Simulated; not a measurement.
Values are calculated unless marked as measured or tabulated.
Species: neutral americium. Configuration: [Rn] 5f7 6d1 7p1 (not the ground configuration). Level of theory: scalar-relativistic Kohn-Sham, PBEsol, spin-unpolarised, spherical densities, finite nucleus; Fermi nuclear charge, rms radius 5.9048 fm (a radial shooting solver on a logarithmic mesh with Libxc functionals).

Normalised radial functions P(r) = r R(r), r in bohr:

```
   r/bohr * 5d, o 6d (the largest magnitude, 1.24, reaches the edge; | marks zero, & curves that meet)
 0.002013                             &
 0.002817                             &
 0.003941                             &
 0.005515                             &
 0.007718                             &
   0.0108                             &
  0.01511                             o*
  0.02115                             o *
  0.02936                             |o *
  0.04108                             |o    *
  0.05749                             | o      *
  0.08044                             | o        *
   0.1126                             | o     *
   0.1575                           * o
   0.2204               *          o  |
   0.3084                *         o  |
   0.4282                             |o  *
   0.5992                             |    o                  *
   0.8384                             |  o                       *
    1.173                          o  |               *
    1.642                    o        |    *
    2.297                 o           |*
    3.215                  o          *
    4.499                     o       *
    6.245                        o    *
    8.739                           o *
    12.23                            o*
    17.11                             &
```

5d: eigenvalue -112.12 eV, 2 radial nodes at r = 0.149, 0.405 bohr, <r> = 0.824 bohr, 90 % of the charge inside 1.20 bohr. 6d: eigenvalue -2.043 eV, 3 radial nodes at r = 0.148, 0.393, 1.01 bohr, <r> = 3.58 bohr, 90 % of the charge inside 5.96 bohr.

The calculation behind this needed 0.25 s of wall time on one thread (processor not recorded).
